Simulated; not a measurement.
Program: an electronic-structure code.

Input file:

```yaml
crystal:
  periodic: [false, false, false]
  atoms:
    - { symbol: C, position_ang: [-1.656475, -0.998216, 0.154837] }
    - { symbol: Si, position_ang: [-0.215153, 0.152744, 0.457532] }
    - { symbol: C, position_ang: [1.393719, -0.268088, -0.372732] }
    - { symbol: Si, position_ang: [1.232219, 1.384853, -1.370657] }
    - { symbol: Br, position_ang: [2.182184, 2.772333, 0.205045] }
    - { symbol: H, position_ang: [-1.507119, -1.942712, 0.70148] }
    - { symbol: H, position_ang: [-1.738263, -1.232474, -0.91753] }
    - { symbol: H, position_ang: [-2.604578, -0.549844, 0.487616] }
    - { symbol: H, position_ang: [-0.096609, 0.67468, 1.843812] }
    - { symbol: H, position_ang: [2.262528, -0.326859, 0.296249] }
    - { symbol: H, position_ang: [1.333845, -1.151044, -1.027515] }
    - { symbol: H, position_ang: [-0.509399, 1.429529, -0.424235] }
basis:
  gaussian: { orbitals: def2-SVP }
hamiltonian:
  xc: pbe0
  dispersion: d4
neb:
  order_check: false
  images: 9
  f_tol: 0.03
  max_iterations: 8
  spring: 0.1
  final_atoms:
    - { symbol: C, position_ang: [-1.73996154, -1.02600373, 0.28220854] }
    - { symbol: Si, position_ang: [-0.22273149, -0.02496889, 0.73452539] }
    - { symbol: C, position_ang: [1.37645759, -0.29912555, -0.28399154] }
    - { symbol: Si, position_ang: [0.75960317, 1.45492199, -0.65705434] }
    - { symbol: Br, position_ang: [2.04787717, 3.11705634, 0.08030667] }
    - { symbol: H, position_ang: [-1.6525862, -2.05369817, 0.6687753] }
    - { symbol: H, position_ang: [-1.85509146, -1.07571411, -0.81054327] }
    - { symbol: H, position_ang: [-2.64925086, -0.57228716, 0.70377754] }
    - { symbol: H, position_ang: [0.01385906, 0.11448452, 2.19897721] }
    - { symbol: H, position_ang: [2.30746488, -0.39580435, 0.29193594] }
    - { symbol: H, position_ang: [1.35386995, -1.01799107, -1.11618027] }
  initial_path: idpp
```

Run as:

```bash
$ dft run input.yaml --threads 2 --pin off --max-ram 3072MiB --backend cpu --events-out ev --progress --plain --runs-dir out
```

What happens when this is run?

The input was rejected before any iteration.

```
Error: invalid value for `neb.final_atoms`: lists 11 atoms but crystal.atoms has 12 — the final endpoint must contain the same atoms in the same order
```

Time and hardware: the PBE0-D4/def2-SVP path search behind this (12 atoms in its input) lasted 0.03 s of wall time on 2 threads of Intel Xeon Platinum 8488C (Sapphire Rapids). The host was shared, so the time is rough. The program was a development build.
